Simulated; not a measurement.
The caesium ion Cs32+, configuration [Ne] 3s2 3p4 3d5 4s2 (not the ground configuration).

Calculated with a radial shooting solver on a logarithmic mesh with Libxc functionals: scalar-relativistic Kohn-Sham, PBE, spin-polarised, spherical densities, finite nucleus; open shells are filled with parallel spins first (spin-orbit coupling, left out, can overturn this in heavy ions); Fermi nuclear charge, rms radius 4.8041 fm.

Energy parts (Ry):
| part | energy |
|---|---|
| total | -14044.0421 |
| kinetic | 14871.2230 |
| electron-nucleus | -31350.6260 |
| Hartree | 2715.0951 |
| exchange-correlation | -279.7341 |

Orbitals (lengths in bohr, moments of r in powers of bohr; <r^-3> diverges for s and p1/2; r(max) is where P^2 peaks):
orbital  occ.  eigenvalue (Ry)      <r^2>   r(max)  <r^-3>      <r^4>
1s up       1        -2746.590  0.0009248  0.01678       -  2.244e-06
1s down     1        -2746.258  0.0009246  0.01678       -  2.243e-06
2s up       1        -524.7317    0.01464  0.09463       -  0.0003657
2s down     1        -523.2476    0.01459  0.09454       -  0.0003628
2p up       3        -483.0268    0.01159  0.07592    6664  0.0002635
2p down     3        -481.7414    0.01154  0.07586    6686  0.0002610
3s up       1        -182.7496    0.08982   0.2623       -    0.01190
3s down     1        -180.3953    0.09069   0.2628       -    0.01216
3p up       3        -169.4780    0.08718   0.2542    1533    0.01164
3p down     1        -167.0741    0.08818   0.2548    1509    0.01194
3d up       5        -152.1291    0.07014   0.2053   218.7   0.008332
3d down     0        -149.5194    0.07099   0.2055   217.9   0.008587
4s up       1        -89.53397     0.3409   0.5467       -     0.1600
4s down     1        -88.95505     0.3451   0.5503       -     0.1638
4p up       0        -84.28697     0.3495   0.5518   525.5     0.1705
4p down     0        -83.70985     0.3542   0.5559   517.5     0.1750
5s up       0        -53.17238     0.9339   0.9515       -      1.161
5s down     0        -52.92246     0.9425   0.9564       -      1.183

The highest occupied level is 4s down at -1210.3 eV. The configuration is held as typed, so some empty levels lie below it. Summed over all electrons, <r^2> = 1.667 bohr^2, which gives a Langevin (diamagnetic) susceptibility term of -1.32 x 10^-6 cm^3/mol. The density falls to 0.001 e/bohr^3 at r = 1.21 bohr. The spin density at the nucleus is -6.62 e/bohr^3 (1s -23.72, 2s -58.73, 3s 55.43, 4s 20.39).

The run behind this took 0.13 s on one thread (processor not recorded).
